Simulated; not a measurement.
Results of a calculation; reference values are marked as such.
The californium ion Cf4+, configuration [Rn] 5f8 (the NIST ground configuration). Code: a radial shooting solver on a logarithmic mesh with Libxc functionals. Model: non-relativistic Kohn-Sham, PBE, spin-unpolarised, spherical densities, point nucleus; relativity is left out, which matters for an element this heavy.

Unscreened Slater integrals over Kohn-Sham orbitals (eV).

integral    value
F0(5f,5f)  24.390
F2(5f,5f)  12.322
F4(5f,5f)  8.1233
F6(5f,5f)  5.9942
F0(5f,6p)  17.468
F2(5f,6p)  7.0674
G2(5f,6p)  3.6545
G4(5f,6p)  2.8597
F0(5f,6s)  18.766
G3(5f,6s)  4.0244
F0(5f,5d)  27.362
F2(5f,5d)  13.600
F4(5f,5d)  8.9598
G1(5f,5d)  16.653
G3(5f,5d)  10.385
G5(5f,5d)  7.4454
F0(6p,6p)  14.964
F2(6p,6p)  8.2705
F0(6p,6s)  15.637
G1(6p,6s)  10.856
F0(6p,5d)  18.307
F2(6p,5d)  5.7993
G1(6p,5d)  1.4539
G3(6p,5d)  1.4646
F0(6s,6s)  16.445
F0(6s,5d)  19.825
G2(6s,5d)  2.0235
F0(5d,5d)  31.726
F2(5d,5d)  16.836
F4(5d,5d)  11.511

Derived for the open shells (J is the average intra-shell exchange parameter used in DFT+U). 5f: F4/F2 = 0.659, F6/F2 = 0.486, J = (286 F2 + 195 F4 + 250 F6)/6435 = 1.027 eV.

The run behind this took 0.14 s of wall time on one thread (processor not recorded).
